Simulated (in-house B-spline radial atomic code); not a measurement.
Ionisation energies with and without relativity, with size and susceptibility from the Dirac run. Dirac energy differences include first-order Breit, QED and recoil terms. NIST's values go from ground level to ground level; the uncertainty of those that are theory runs from under 0.1 % in few-electron ions to several per cent in heavy many-electron ones. Computed with a radial B-spline atomic code at the basis-set limit: non-relativistic Hartree-Fock and Dirac-Hartree-Fock, averages of the configuration (point nuclei without relativity, finite nuclei with it).

For ions that NIST doesn't list, the configuration is carried over from the isoelectronic series.

```csv
ion,configuration,configuration after,ionisation non-relativistic (eV),ionisation Dirac Breit and QED (eV),tabulated value (eV),tabulated kind,radius at density 0.001 (bohr),diamagnetic susceptibility (10⁻⁶ cm³/mol)
P4+,[Ne] 3s1,[He] 2s2 2p6,64.43,64.57,65.02511,measured,2.766,-4.2168
Co4+,[Ar] 3d5,[Ar] 3d4,?,?,?,semi-empirical,?,?
Xe4+,[Kr] 4d10 5s2 5p2,[Kr] 4d10 5s2 5p1,52.27,52.67,54.1,semi-empirical,3.452,-24.607
Lu4+,[Xe] 4f13,[Xe] 4f12,?,?,?,semi-empirical,?,?
Tl4+,[Xe] 4f14 5d9,[Xe] 4f14 5d8,67.66,65.90,62.6,measured,3.016,-26.747
Bi4+,[Xe] 4f14 5d10 6s1,[Xe] 4f14 5d10,48.42,54.18,54.856,measured,3.216,-28.376
Am4+,[Rn] 5f5,[Rn] 5f4,58.61,49.75,50,tabulated theory,3.326,-36.873
Bk4+,[Rn] 5f7,[Rn] 5f6,?,?,?,tabulated theory,?,?
Mt4+,[Rn] 5f14 6d5,[Rn] 5f14 6d4,53.48,50.93,50,tabulated theory,3.411,-38.445
Fl4+,[Rn] 5f14 6d9 7s1,[Rn] 5f14 6d7 7s2,-,-,-,-,3.363,-40.802
```

**Question.** Fill in the row of Co4+.

**Answer.** ionisation non-relativistic (eV): 75.83; ionisation Dirac Breit and QED (eV): 75.43; tabulated value (eV): 79.5; radius at density 0.001 (bohr): 2.448; diamagnetic susceptibility (10⁻⁶ cm³/mol): -8.6586.

**Question.** Fill in the row of Lu4+.

**Answer.** ionisation non-relativistic (eV): 72.27; ionisation Dirac Breit and QED (eV): 65.17; tabulated value (eV): 66.8; radius at density 0.001 (bohr): 2.899; diamagnetic susceptibility (10⁻⁶ cm³/mol): -22.942.

**Question.** Fill in the row of Bk4+.

**Answer.** ionisation non-relativistic (eV): 62.49; ionisation Dirac Breit and QED (eV): 52.86; tabulated value (eV): 56; radius at density 0.001 (bohr): 3.255; diamagnetic susceptibility (10⁻⁶ cm³/mol): -36.214.

Time and hardware: 39 timed runs behind this took 0.02 to 2.8 s of wall time each (median 0.8 s), on one thread (processor not recorded).
